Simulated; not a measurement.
## Energy profile

The step: CH₁₂Si₄ ([CH3][Si]([SiH3])([SiH3])[SiH3]) + HCl + HF → CH₁₀Si₃ ([CH3][SiH]([SiH3])[SiH3]) + SiH₃F ([F][SiH3]) + HCl; bonds formed: Si1–H8, Si2–F9; bonds broken: Si1–Si2, H8–F9 (atoms numbered as in the saddle structure below).

Si1  (-0.452, -0.051, -0.333)
Si2  (2.087, -0.344, -0.077)
Si3  (-1.990, -0.201, 1.435)
Si4  (-0.681, -1.890, -1.763)
C5  (-0.457, 1.627, -1.170)
H6  (1.335, 1.428, 2.434)
Cl7  (1.043, 2.704, 2.463)
H8  (0.715, -0.188, 0.952)
F9  (1.517, -0.215, 1.992)
H10  (2.607, -1.677, 0.275)
H11  (1.945, -0.356, -1.575)
H12  (2.888, 0.859, 0.214)
H13  (-3.356, -0.042, 0.865)
H14  (-1.872, -1.550, 2.047)
H15  (-1.740, 0.852, 2.450)
H16  (-2.113, -2.281, -1.861)
H17  (0.096, -3.034, -1.220)
H18  (-0.175, -1.540, -3.116)
H19  (-1.445, 1.825, -1.594)
H20  (0.277, 1.666, -1.977)
H21  (-0.228, 2.409, -0.442)
(Å)

Electronic energies by CCSD(T) at an estimated basis limit (MP2 extrapolated from triple and quadruple zeta, plus CCSD(T) − MP2 in triple zeta), on PBE0-D4/def2-TZVP structures; CH14ClFSi4, closed shell; no counterpoise correction. Program: an electronic-structure code. Basis: def2-TZVPP and def2-QZVPP. Cores are frozen in the correlated methods. Extrapolation: Hartree–Fock as exp(−7.88 √X), correlation as X^−2.97.

(1) Give the profile in kcal/mol, counted from the separated reactants. (An estimate is asked for; the value comes from the calculation.)

No T1 diagnostic of these runs exceeds 0.014.

Answers

(1) By the calculation:
| point | kcal/mol |
| --- | --- |
| separated: CH12Si4 (linked as [CH3][Si]([SiH3])([SiH3])[SiH3]; Si1, Si2, Si3, Si4, C5, H10, H11, H12, H13, H14, H15, H16, H17, H18, H19, H20, H21; singlet) + HCl (H6, Cl7; singlet) + HF (H8, F9; singlet) | 0.00 |
| start structure | -6.20 |
| saddle | 30.73 |
| end structure | -33.27 |
| separated: CH10Si3 (linked as [CH3][SiH]([SiH3])[SiH3]; Si1, Si3, Si4, C5, H8, H13, H14, H15, H16, H17, H18, H19, H20, H21; singlet) + SiH3F (linked as [F][SiH3]; Si2, F9, H10, H11, H12; singlet) + HCl (H6, Cl7; singlet) | -26.97 |

For scale, one of the runs: CCSD(T)/def2-TZVPP, 468 basis functions, launched by `dft run in.yaml --threads 4 --pin off --events-out ev --progress --plain --max-ram 66560MiB --backend cuda --devices 0, --max-vram 37GiB`. The run took 48 s on 4 CPU threads of an AMD EPYC 7R13 and a share of one NVIDIA H100 (shared host), with 1.2 GiB of host memory at its peak.
